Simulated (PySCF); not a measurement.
Level of theory: PySCF 2.14.0 with PBE-D3(BJ)/def2-TZVP // PBE0-D3(BJ)/def2-TZVP. Gas-phase values, no solvent. 

Reference species (SMILES): `C[C@@H]1C[SiH2]1` (neutral, multiplicity 1).

```json
{
 "HOMO": "-5.60 eV"
}
```

Changed species: `CC(=[SiH2])C`.

### Question
Predict the effect on the HOMO.

### Answer
the HOMO rises by 0.64 eV, to -4.96 eV.
